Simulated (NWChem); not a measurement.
```csv
,SMILES,formula,geometry optimised at
A,[Te](SC)N,CH5NSTe,PBE0/def2-SVP
B,[O]([Be][OH])[SiH3],BeSiH4O2,PBE0/def2-SVP
C,O[Te]O[SiH3],SiH4TeO2,PBE0/def2-SVP
D,O[Se]O[SiH3],SiH4SeO2,PBE0/def2-SVP
```

Q: Rank by static isotropic polarisability, lowest first, as NWChem gives it at CAM-B3LYP/def2-SVPD; def2 core potentials past Kr. Flexible species stand in one conformer each, which need not be the lowest.

A: B (47.6 bohr³), D (62.9 bohr³), C (74.4 bohr³), A (87.0 bohr³)
